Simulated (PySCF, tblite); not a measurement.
Isomers of C7H15OP. Level: GFN2-xTB in tblite, geometry and Hessian alike; calculated harmonic values, unscaled, isolated species. Errors from tens to a few hundred cm⁻¹ against measured bands are possible. Modes of hydrogen on phosphorus can be 10 to 20 % off. One conformer each.

Electronic energies: PBE0/pcSseg-1 single points on the GFN2-xTB geometries (PySCF, gas phase).

```csv
SMILES,"electronic energy, lowest = 0 (kJ/mol)"
C[C@@H]1CC[P@@H](=O)C[C@H]1C,0.0
C=CP(COC)C(C)C,214.3
CC(C)(C)[C@@H]1C[P@]1(C)=O,105.7
CC[P@@](C)(=O)C1CCC1,60.8
```

Question: How do GFN2-xTB zero-point energies change the relative energies?

Answer: 
```tsv
SMILES	ZPE (kJ/mol)	of it from modes above 1550 cm⁻¹	electronic (kJ/mol)	with ZPE, lowest = 0 (kJ/mol)	lowest mode (cm⁻¹)	rings
C[C@@H]1CC[P@@H](=O)C[C@H]1C	546.4	263.3	0.0	0.0	80	1
CC[P@@](C)(=O)C1CCC1	541.3	269.4	60.8	55.7	47	1
CC(C)(C)[C@@H]1C[P@]1(C)=O	539.4	272.1	105.7	98.7	44	1
C=CP(COC)C(C)C	532.6	277.5	214.3	200.5	26	0
```

The zero-point energies span 13.8 kJ/mol, from `C=CP(COC)C(C)C` to `C[C@@H]1CC[P@@H](=O)C[C@H]1C`. The order is unchanged.

Question: And how do the electronic energies of GFN2-xTB itself compare?

Answer: `C[C@@H]1CC[P@@H](=O)C[C@H]1C` 0.0; `CC[P@@](C)(=O)C1CCC1` 80.8; `CC(C)(C)[C@@H]1C[P@]1(C)=O` 162.5; `C=CP(COC)C(C)C` 339.4 kJ/mol, lowest = 0. Against the energies above, taken from the same isomer `C[C@@H]1CC[P@@H](=O)C[C@H]1C`, the largest difference is 125.1 kJ/mol.

Question: What do entropy and thermal enthalpy add at 298.15 K and 1 bar (rigid rotor, harmonic oscillator, one conformer each)?

Answer: 
| SMILES | point group | symmetry number | S (J/(mol K)) | H − H(0) (kJ/mol) | ZPE + H − H(0) − TS (kJ/mol) |
| --- | --- | --- | --- | --- | --- |
| C[C@@H]1CC[P@@H](=O)C[C@H]1C | C1 | 1 | 404.8 | 29.16 | 454.9 |
| CC[P@@](C)(=O)C1CCC1 | C1 | 1 | 449.2 | 33.42 | 440.8 |
| CC(C)(C)[C@@H]1C[P@]1(C)=O | C1 | 1 | 437.6 | 33.62 | 442.5 |
| C=CP(COC)C(C)C | C1 | 1 | 477.9 | 36.74 | 426.9 |

Wall times with 24 atoms in the input, where recorded: PBE0/pcSseg-1 NMR shielding in PySCF (4 runs), 37 s to 3 min each. They ran on one thread of Arm Neoverse V2 (where recorded). Each time covers all that its run computed. Some hosts were shared, so the times are rough.
